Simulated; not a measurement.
A set of 12 reactions (substitution), with CCSD(T)/CBS values in kJ/mol:

```tsv
reaction	ΔE
`F/C=C(\[SiH3])SS` + H₂S → `F/C=C(\[SiH3])S` + `SS`	24.0
`COCO` + NH₃ → `COCN` + H₂O	-4.3
`CC(=O)CC(C)=O` + `CNC` → `CC(=O)N(C)C` + `CC(C)=O`	-61.4
`CSC(O)O` + `C[SeH]` → `C[Se]C(O)O` + CH₃SH	1.5
`CN(C)B(F)S` + `[CH3][SbH][SH]` → `C[S][SbH][CH3]` + `CNB(F)S`	-9.8
`SC[SiH2]S` + `[CH3][AlH][OH]` → `[CH3][AlH][O]CS` + `[SiH3]S`	74.5
`C[O][W]([OH])([OH])([OH])=[S]` + `CCCCO` → `CCCCOC` + `[OH][W]([OH])([OH])([OH])=[S]`	5.0
`CCSCC` + `NBN` → `CCNBN` + `CCS`	27.7
`N=C[SiH](N)N` + HCl → `N=CCl` + `N[SiH2]N`	41.8
`CC[NH][SnH3]` + `[CH3][Ga]([NH2])[OH]` → `C[O][Ga]([CH3])[NH2]` + `C[NH][SnH3]`	71.5
`BC(C)=O` + H–F → `CC(=O)F` + BH₃	4.5
`C[N](C)[Hf]([OH])([F])[CH2]C(C)(C)C` + `CC(C)N` → `CC(C)NC(C)(C)C` + `C[N](C)[Hf]([CH3])([OH])[F]`	24.8
```

Computed with an electronic-structure code on PBE0-D4/def2-TZVP structures; ΔE is electronic, products minus reactants. CBS: MP2 limit from def2 TZ/QZ plus the TZ coupled-cluster correction, frozen cores. Small cases extrapolate CCSD(T) itself. Double bonds are as drawn, so ΔE can hold a change between cis and trans. DFT in def2-TZVPP. B3LYP here is the variant with VWN-RPA as its local correlation; programs differ in this. def2 core potentials past Kr. For Ga, Hf, Sb, Se, Sn, W outer-core shells are correlated without core-valence functions, which leaves a few kJ/mol of doubt a bond. Scalar relativity is left out up to krypton. Each species was taken in one conformer, which may not be the lowest. Close contacts that the SMILES don't draw, and that count in the energies: S···Al 2.56 Å in `[CH3][AlH][O]CS`; O···B 1.75 Å in `BC(C)=O`.

Question: Give the mean, mean absolute and largest difference (level minus CCSD(T)/CBS, kJ/mol) for: r2SCAN-D4, B3LYP-D4, ωB97X-V, B2PLYP, r2SCAN, PBE0, B3LYP, SCS-MP2/def2-TZVPP, CCSD/def2-TZVPP, MP2/def2-QZVPP, SCS-MP2/def2-QZVPP, HF/CBS(def2), MP2/CBS(def2), CCSD/CBS(def2). (Estimate.)

Answer: the program gave:
```tsv
level	mean	mean absolute	largest
r2SCAN-D4	-4.2	5.2	-14.5
B3LYP-D4	-4.3	5.1	-13.5
ωB97X-V	-4.3	5.9	-16.8
B2PLYP	-4.0	4.7	-12.6
r2SCAN	-4.8	5.8	-14.5
PBE0	-4.8	5.6	-12.8
B3LYP	-6.8	7.9	-17.7
SCS-MP2/def2-TZVPP	-1.5	2.8	-11.2
CCSD/def2-TZVPP	-1.8	3.3	-12.5
MP2/def2-QZVPP	1.4	3.5	6.4
SCS-MP2/def2-QZVPP	-0.9	1.5	-7.4
HF/CBS(def2)	-9.0	11.6	-57.5
MP2/CBS(def2)	1.8	4.2	8.8
CCSD/CBS(def2)	-0.8	1.8	-6.5
```

The largest T1 diagnostic in the set is 0.022, for `[OH][W]([OH])([OH])([OH])=[S]` (customary mark 0.02).

CCSD(T)/CBS is a level of theory with its own doubt, and the functionals carry their triple-zeta basis error, so these figures describe this set and don't rank the functionals.

Wall-clock times of runs on species here (2 to 29 atoms): PBE0-D4/def2-TZVPP single point (48 runs), 0.15 to 12 s each on 2 to 6 threads, plus one NVIDIA H100 GPU for 10 of the runs; wB97X-V/def2-TZVPP single point (48 runs), 0.4 to 17 s each on 2 to 6 threads, plus one NVIDIA H100 GPU for 10 of the runs; MP2/def2-QZVPP single point (36 runs), 3.4 to 45 s each on 2 to 6 threads, plus one NVIDIA H100 GPU for 10 of the runs; PBE0-D4/def2-TZVP vibrational analysis (33 runs), 0.8 s to 5.4 min each on 2 to 4 threads, plus one NVIDIA H100 GPU for 4 of the runs. They ran on various AMD EPYC, Arm Neoverse and Intel Xeon processors (where recorded). Some hosts and some GPUs were shared with other jobs. The program was a development build.
